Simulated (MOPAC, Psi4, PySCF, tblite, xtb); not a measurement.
Dimer C4H12O3Si ··· H2 (SMILES CO[Si](C)(OC)OC and [H][H]) at R = 3.37 Å between the centres of mass, closest contact 3.01 Å (lowest of the rigid-body minima from ten starts at GFN2-xTB). Geometry in Å and degrees:

```
Si
O 1 1.6538
C 2 1.4081 1 126.19
H 3 1.1014 2 108.83 1 -172.39
H 3 1.1041 4 108.43 2 -121.52
H 3 1.1068 4 107.88 5 -116.91
O 1 1.6538 2 107.68 3 164.31
C 7 1.4080 1 126.25 2 49.11
H 8 1.1014 7 108.83 1 -172.78
H 8 1.1042 9 108.41 7 -121.52
H 8 1.1068 9 107.87 10 -116.90
O 1 1.6539 2 107.59 3 48.51
C 12 1.4080 1 126.20 2 165.40
H 13 1.1014 12 108.83 1 -173.41
H 13 1.1042 14 108.42 12 -121.51
H 13 1.1068 14 107.87 15 -116.88
C 1 1.8652 2 111.26 3 -73.59
H 17 1.1020 1 111.06 2 58.29
H 17 1.1020 18 107.84 1 -121.93
H 17 1.1020 18 107.83 19 -116.19
H 2 3.0112 3 108.89 4 -80.40
H 21 0.7438 2 148.81 3 55.27
```

- GFN2-xTB (tblite)
- SAPT0/jun-cc-pVDZ, frozen core (Psi4)
- B3LYP/def2-TZVP, counterpoise-corrected (Psi4)
- B3LYP-D3(BJ)/def2-TZVP, counterpoise-corrected (Psi4)
- PBE/def2-TZVP, counterpoise-corrected (Psi4)
- PBE-D3(BJ)/def2-TZVP, counterpoise-corrected (Psi4)
- wB97X-D/def2-TZVP, counterpoise-corrected (Psi4)
- HF/aug-cc-pVDZ, counterpoise-corrected (Psi4)
- MP2/aug-cc-pVDZ = DF-MP2/aug-cc-pVDZ, frozen core, counterpoise-corrected (Psi4)
- SCS-MP2/aug-cc-pVDZ = DF-SCS-MP2/aug-cc-pVDZ, frozen core, counterpoise-corrected (Psi4 1.11)
- PM3, restricted, heats of formation (MOPAC)
- PM6, restricted, heats of formation (MOPAC)
- GFN1-xTB (xtb)
- RKS-B3LYP/6-31G* = PySCF 2.14.0 with restricted B3LYP/6-31G*, spherical d, no counterpoise correction
- RHF/3-21G = restricted Hartree-Fock/3-21G, no counterpoise correction in PySCF
- RHF/STO-3G = restricted Hartree-Fock/STO-3G, no counterpoise correction (PySCF)
- RKS-BP86/6-31G* = restricted BP86/6-31G*, spherical d, no counterpoise correction run with PySCF

**Question.** What interaction energy does each level give?

**Answer.** 
| method | E_int / kcal/mol |
|---|---|
| GFN2-xTB | -1.18 |
| PBE-D3(BJ)/def2-TZVP | -1.04 |
| wB97X-D/def2-TZVP | -0.83 |
| B3LYP-D3(BJ)/def2-TZVP | -0.79 |
| MP2/aug-cc-pVDZ | -0.55 |
| GFN1-xTB | -0.40 |
| SAPT0/jun-cc-pVDZ | -0.39 |
| SCS-MP2/aug-cc-pVDZ | -0.30 |
| PBE/def2-TZVP | -0.26 |
| PM6 | -0.17 |
| PM3 | -0.12 |
| RHF/3-21G | -0.10 |
| RKS-B3LYP/6-31G* | 0.12 |
| RHF/STO-3G | 0.18 |
| B3LYP/def2-TZVP | 0.36 |
| HF/aug-cc-pVDZ | 0.45 |
| RKS-BP86/6-31G* | 0.63 |
